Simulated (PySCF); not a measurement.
**Magnetic susceptibility: `InChI=1S/C5H9NO2/c1-3(4(2)7)5(6)8/h3H,1-2H3,(H2,6,8)/t3-/m0/s1`**

Geometry:
| atom | x (Å) | y (Å) | z (Å) |
| --- | --- | --- | --- |
| C1 | -0.665 | -1.856 | -0.490 |
| C2 | -0.176 | -0.954 | 0.602 |
| O3 | 0.340 | -1.370 | 1.615 |
| C4 | -0.273 | 0.541 | 0.360 |
| C5 | -1.276 | 0.999 | -0.688 |
| C6 | 1.161 | 0.960 | -0.036 |
| N7 | 2.034 | 0.850 | 0.986 |
| O8 | 1.447 | 1.358 | -1.138 |
| H9 | -0.155 | -1.605 | -1.418 |
| H10 | -1.733 | -1.717 | -0.644 |
| H11 | -0.467 | -2.892 | -0.228 |
| H12 | -0.483 | 1.017 | 1.323 |
| H13 | -1.289 | 2.086 | -0.717 |
| H14 | -2.277 | 0.647 | -0.450 |
| H15 | -0.990 | 0.650 | -1.676 |
| H16 | 3.013 | 0.996 | 0.796 |
| H17 | 1.785 | 0.302 | 1.796 |

Level of theory: GIAO HF/pcSseg-1 magnetisability, rotational g tensor and spin-rotation constants, non-relativistic, gas phase in PySCF 2.14.0. Geometry: GFN2-xTB.

How diamagnetic is it, and how anisotropic?

Isotropic -1119 × 10⁻³⁰ J/T², or -67.4 × 10⁻⁶ cm³/mol; principal values -1240, -1169, -949 × 10⁻³⁰ J/T², anisotropy 262 × 10⁻³⁰ J/T² (root of half the summed squared differences of the principal values). The susceptibility is in cgs units.

Split it along the inertial axes a, b, c into diamagnetic and paramagnetic parts about the centre of mass, with the quadrupole moment.


```
axis  χ (10⁻⁶ cm³/mol)  diamagnetic (10⁻⁶ cm³/mol)  paramagnetic (10⁻⁶ cm³/mol)  summed x² of all electrons (Å²)  quadrupole Θ (D Å)
   a             -69.2                      -569.1                        500.0                            134.1               -5.31
   b             -60.0                      -732.2                        672.1                             95.7               +2.69
   c             -73.0                      -975.2                        902.2                             38.4               +2.62
```
Anisotropies 2χaa − χbb − χcc = -5.3 and 2χbb − χaa − χcc = +22.2 × 10⁻⁶ cm³/mol. Θ is traceless in Buckingham's convention.

And the rotational g tensor?


```tsv
axis	rotational constant (GHz)	g	nuclear part	electronic part
a	2.6530	-0.0201	0.6031	-0.6231
b	1.8756	-0.0264	0.5659	-0.5923
c	1.3684	-0.0109	0.5691	-0.5800
```
Asymmetric top; isotopes 12C, 1H, 14N, 16O; no vibrational averaging.

The PySCF run behind this (17 atoms in its input) took 26 s of wall time on one thread of Arm Neoverse N1, with a peak memory of 0.76 GiB. The host was shared with other jobs, which can slow a run.
